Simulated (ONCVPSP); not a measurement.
# Plane-wave convergence, ONCV potential for iron

- Element: Fe (Z = 26)
- Generator: ONCVPSP 4.0.1
- Type: optimised norm-conserving Vanderbilt (ONCV)
- Functional: PBEsol
- Relativity: scalar-relativistic
- Frozen core: [Ne]
- Valence charge: 16
- Reference configuration: 3s2 3p6 3d5 (charge +3)
- Partial waves: 3s: rc 1.20 bohr, ncon 4, nbas 9, qcut 12.6 1/bohr, 2 projectors, debl 1.2 Ha; 3p: rc 0.75 bohr, ncon 4, nbas 8, qcut 12.2 1/bohr, 1 projector; 3d: rc 1.10 bohr, ncon 3, nbas 7, qcut 15.7 1/bohr, 2 projectors, debl 1.1 Ha; f scattering state at 0.27 Ha: rc 1.30 bohr, ncon 3, nbas 7, qcut 7.4 1/bohr, 1 projector
- Local potential: polynomial inside 0.60 bohr (lpopt 1, dvloc0 4 Ha)
- Core correction: polynomial model core, fcfact 0.2

In the s channel the program set the typed energies aside and used -4.809, 0.250 Ha. In the d channel the program set the typed energies aside and used -1.587, 0.250 Ha.

**Question.** For each optimised wave give the share of its norm inside rc, the residual kinetic energy above qcut (Ha) and the cutoffs (Ha) for errors of 10, 1, 0.1 and 0.01 mHa per electron.

**Answer.**

```csv
wave,norm inside rc,residual KE,10 mHa,1 mHa,0.1 mHa,0.01 mHa
3s,0.899,1.6e-08,36.5,47.5,56.7,63.9
s projector 2,0.018,9.0e-09,21.9,37.8,49.9,59.6
3p,0.431,2.8e-04,27.7,64.3,116.8,321.9
3d,0.667,7.4e-08,69.2,84.2,96.5,106.3
d projector 2,0.037,2.2e-08,54.4,73.3,88.6,101.0
f projector 1,0.026,1.2e-04,10.3,19.7,28.0,114.3
```

The occupied waves need 84 Ha and 117 Ha for 1 and 0.1 mHa. 1 of 4 tests not solved or not reliable.

Cost: the ONCVPSP run behind this needed 5.3 s of wall time on one thread (processor not recorded).
